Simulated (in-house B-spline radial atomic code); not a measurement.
## Rf IV (Rf3+): [Xe] (4f5/2)5 (4f7/2)8 5d10 5f14 6s2 6p6 7s2 (with a hole in an inner shell)

Method: Dirac-Hartree-Fock, average of the jj configuration, Fermi nucleus of rms radius 5.95324 fm. Calculated with an all-electron radial atomic-structure program (B-spline basis).

Effective charges: Z_r = [3n² - l(l+1)]/(2<r>) from the radius, Z_e = n√(-2ε) from the energy, and Slater's rules. Values are occupation-weighted means over j. An effective charge above Z reflects the relativistic contraction of the inner shells.

```tsv
shell	electrons	ε (eV)	<r> (bohr)	Z_r	Z_e	Slater
1s	2	-158140	0.01124	133.40	107.81	103.70
2s	2	-31298	0.04624	129.76	95.92	99.85
2p	6	-25507	0.04467	111.94	86.60	99.85
3s	2	-8351.8	0.1213	111.29	74.33	92.75
3p	6	-6743	0.1273	98.23	66.79	92.75
3d	10	-5273.9	0.1188	88.40	59.06	82.85
4s	2	-2372	0.2606	92.11	52.81	76.25
4p	6	-1831.9	0.2828	81.33	46.41	76.25
4d	10	-1281.4	0.2949	71.20	38.82	64.85
4f	13	-791.67	0.2837	63.46	30.51	53.80
5s	2	-613.18	0.5261	71.28	33.57	47.20
5p	6	-432.17	0.5921	61.64	28.18	47.20
5d	10	-237.53	0.6841	50.43	20.89	33.85
6s	2	-127.47	1.13	47.79	18.37	15.35
6p	6	-77.811	1.383	38.31	14.35	15.35
5f	14	-66.629	0.8844	35.62	11.06	22.45
7s	2	-32.332	2.681	27.41	10.79	5.85
```

The least bound orbital is 7s1/2 at -32.33 eV, and it is also the most diffuse (<r> = 2.681 bohr). The part-filled 4f shell lies below the filled 7s shell in orbital energy.

For the 1s electron the small component carries 17.1 % of the norm, the zero-frequency Breit interaction raises the level by 794.2 eV, self-energy by 590.1 eV, and vacuum polarisation lowers it by 179.7 eV.

Time and hardware: the calculation behind this needed 1.9 s of wall time on one thread (processor not recorded).
